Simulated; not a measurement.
`CC[O][InH2]` + silanol → `[SiH3][O][InH2]` + ethanol at 298.15 K and 1 bar (ligand exchange at the In–O bond).

Isolated molecules relaxed with PBE0-D4/def2-TZVP; ΔE leaves out vibrations. CCSD(T)/CBS adds triple-zeta CCSD(T) − MP2 to the extrapolated MP2 energy (def2 sets, frozen cores). def2 core potentials past Kr. For In outer-core shells are correlated without core-valence functions, which leaves a few kJ/mol of doubt a bond. Each species was taken in one conformer, which may not be the lowest.

```
          species  CCSD(T)/CBS energy (Eh)  H − E (kJ/mol)  S (J/(mol·K))
    `CC[O][InH2]`               -345.28422           234.3          351.8
        `O[SiH3]`               -366.69042           113.6          257.8
`[SiH3][O][InH2]`               -557.10255           126.5          345.2
            `CCO`               -154.88256           224.2          269.4
```

H − E and S are ideal-gas, rigid-rotor, harmonic terms from PBE0-D4/def2-TZVP, for one conformer and one mirror image of each species. 1 Eh = 2625.50 kJ/mol, R = 8.31446 J/(mol·K).

Q: By hand: ΔE, ΔH, ΔS and ΔG.

A: ΔE = (-557.10255) + (-154.88256) − (-345.28422) − (-366.69042) = -0.01047 Eh = -27.5 kJ/mol. Δ(H − E) = 126.5 + 224.2 − 234.3 − 113.6 = 2.8, so ΔH = -24.7 kJ/mol. ΔS = 345.2 + 269.4 − 351.8 − 257.8 = 5.0 J/(mol·K). ΔG = -24.7 − 298.15 × (5.0)/1000 = -26.2 kJ/mol.

Q: By hand: the equilibrium constant, and the temperature at which ΔG would vanish if ΔH and ΔS stayed fixed.

A: log₁₀ K = −ΔG/(RT ln 10) = 4.6. ΔH and −TΔS have one sign here, so there is no such temperature. One of them is within its doubt of zero, so this could turn.

The number of gas molecules stays the same, so ΔS is small and ΔH decides. A doubt of 5 kJ/mol in ΔE shifts log₁₀ K by 0.9 here. Other conformers and mirror images would add mixing entropy, several J/(mol·K) or more a flexible species. Modes under 60 cm⁻¹, often nearly free rotors, make the harmonic entropy too high. These are equilibria of isolated gas molecules and say nothing of rates. Largest T1 diagnostic: 0.016 (customary marks: 0.02 for closed shells, 0.045 for open ones).

Wall-clock times of runs on species here (6 to 11 atoms): PBE0-D4/def2-TZVP relaxation (4 runs), 6 to 81 s each; PBE0-D4/def2-TZVP vibrational analysis (4 runs), 22 s to 5.3 min each. They ran on 2 threads (processor not recorded). The program was a development build.
